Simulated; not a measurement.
## Ligand exchange: C2H3BrO + Sn(CH3)(NH2) → C2H5NO + Sn(CH3)Br

Species: C2H3BrO (acetyl bromide) `CC(=O)Br`, singlet; Sn(CH3)(NH2), singlet; C2H5NO (acetamide) `CC(N)=O`, singlet; Sn(CH3)Br, singlet. The partners trade Br for NH2: C–Br and Sn–NH2 bonds give way to C–NH2 and Sn–Br.

Shapes, held fixed at every level: PBE0-D4/def2-TZVP. Flexible molecules stand in one conformer, not always the lowest. Programs: an electronic-structure code. The zero-point and thermal change to 298 K, harmonic and unscaled (PBE0-D4/def2-TZVP), is +6.2 kJ/mol.

Question: Estimate ΔH(298 K) of this reaction.

Answer: The highest level, CCSD(T)/def2-TZVPP, gives ΔH(298 K) = -128.4 kJ/mol; the levels span -157.4 to -128.4. The column of differences is taken from that level and isn't an error. No measured value is set beside it here. For atoms past krypton def2 sets carry core potentials with scalar relativity. Relativity is left out for Br. Outer-core shells of Br, Sn are correlated in most correlated rows, in sets that cover them unevenly. CCSD(T)/def2-TZVPP lies outside the range of all other levels here, so it shouldn't be taken on trust. Core time is wall time times threads, on shared x86 and Arm servers, and rough.

| level | kind | ΔH(298 K) (kJ/mol) | less CCSD(T)/def2-TZVPP | core time (sum over the molecules) |
| --- | --- | --- | --- | --- |
| r2SCAN-D4/def2-TZVPP | meta-GGA | -135.1 | -6.7 | 31 s |
| B3LYP-D4/def2-TZVPP | global hybrid | -138.9 | -10.5 | 29 s |
| PBE0-D4/def2-TZVPP | global hybrid | -147.1 | -18.7 | 19 s |
| r2SCAN0-D4/def2-TZVPP | global hybrid | -150.1 | -21.7 | 33 s |
| wB97X-V/def2-TZVPP | range-separated hybrid | -145.1 | -16.7 | 52 s |
| CCSD/def2-SVP | coupled cluster or CI | -157.4 | -29.0 | – |
| CCSD(T)/def2-TZVPP | coupled cluster or CI | -128.4 | 0.0 | 7.1 min |

Timing: 32 timed runs behind this (inputs of 6 to 9 atoms) needed 1.5 to 75 s of wall time each (median 2.9 s), on 2 to 4 threads of Arm Neoverse V1 or Intel Xeon Platinum 8375C (where recorded). Of these: PBE0-D4/def2-TZVPP single point (4 runs), 1.5 to 2 s each; r2SCAN-D4/def2-TZVPP single point (4 runs), 2.3 to 3.2 s each; wB97X-V/def2-TZVPP single point (4 runs), 3.6 to 6 s each; PBE0-D4/def2-TZVP vibrational analysis (4 runs), 48 to 75 s each. Each time covers all that its run computed. Some hosts were shared, and the program was a development build.
